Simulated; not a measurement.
The gradient vanishes at this geometry of [SiH2F]−.

```xyz
4

Si    -0.4932     0.0000    -0.0044
F     -0.2923     0.0000     1.8064
H     -0.2805     0.0000    -1.7457
H      1.0661     0.0000    -0.0562
```
Charge -1, spin multiplicity 1.

Is this stationary point a minimum or a saddle point for PBE/def2-TZVPD, restricted? Give the evidence from the Hessian.

First-order saddle, 947i cm⁻¹. Modes (cm⁻¹): 947i, 400, 590, 1031, 1150, 1818. The lowest imaginary mode moves mainly H3. Stepping along it and relaxing lowers the energy by 49.1 kcal/mol: the long Si1–H3 bond shortens, and the planar T-shaped centre becomes pyramidal, angles summing to 286°, SMILES F[SiH2-] (that point against this one: H–Si 1.57 against 1.56/1.75 Å; F–Si 1.73 against 1.82 Å; sorted bond angles differing by up to 69°), and the point group is then Cs (minimum).
